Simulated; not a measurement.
Reaction (formal exchange of groups at a B–N bond): `BN(C)C=C` + `[CH3][GeH2][Br]` → `[BH2][GeH2][Br]` + `C=CN(C)C`

Calculated with an electronic-structure code (gas phase, PBE0-D4/def2-TZVP geometries, no zero-point term in ΔE). CCSD(T)/CBS is the MP2 limit (def2-TZVPP, def2-QZVPP) plus CCSD(T) − MP2 in def2-TZVPP, frozen cores. DFT in def2-TZVPP. HSE06 is defined as in plane-wave codes. For Br, Ge outer-core shells are correlated without core-valence functions, which leaves a few kJ/mol of doubt a bond. Scalar relativity is left out up to krypton. One conformer a species, not always the lowest.

(1) Is it downhill or uphill in electronic energy at CCSD(T)/CBS, and by how much? (Best estimate.)

(2) What do these levels give: B97M-V, BHLYP-D4, HSE06, LC-ωPBE, MP2/def2-TZVPP, HF/def2-QZVPP? (Best estimate.)

(3) What do rigid-rotor, harmonic-oscillator terms from PBE0-D4/def2-TZVP frequencies (298.15 K, 1 bar) make of the CCSD(T)/CBS value? (Best estimate.)

Largest T1 diagnostic among the species: 0.013.

## Answers

(1) Computed: Uphill: ΔE = +224.8 kJ/mol.

(2) The program gave: B97M-V 220.2, BHLYP-D4 220.9, HSE06 217.5, LC-ωPBE 218.3, MP2/def2-TZVPP 232.6, HF/def2-QZVPP 214.4 kJ/mol.

(3) The program gave: ΔZPE = -5.1 kJ/mol, ΔH = +221.9 kJ/mol, ΔS = 17 J/(mol·K), ΔG = +216.7 kJ/mol.

In def2-TZVPP, CCSD(T) changes the Hartree–Fock value by +11.3 kJ/mol (the triples alone add +2.3 kJ/mol) and MP2 changes it by +18.6 kJ/mol. Leaving LDA and LC-ωPBE aside and taking each functional with its dispersion term where it has one, the values, not all of them listed here, spread over 13.0 kJ/mol, from revPBE-D4 to B2PLYP. LDA lies +6.8 kJ/mol from PBE without D4.

Wall times of runs on species here (7 to 14 atoms): revPBE-D4/def2-TZVPP single point (4 runs), 1.5 to 2.5 s each; PBE-D4/def2-TZVPP single point (4 runs), 1.7 to 3.1 s each; PBE0-D4/def2-TZVP relaxation (4 runs), 14 to 32 s each; PBE0-D4/def2-TZVP vibrational analysis (4 runs), 85 s to 3.2 min each. They ran on 2 to 4 threads of various Arm Neoverse and Intel Xeon processors. The hosts were shared with other jobs. The program was a development build.
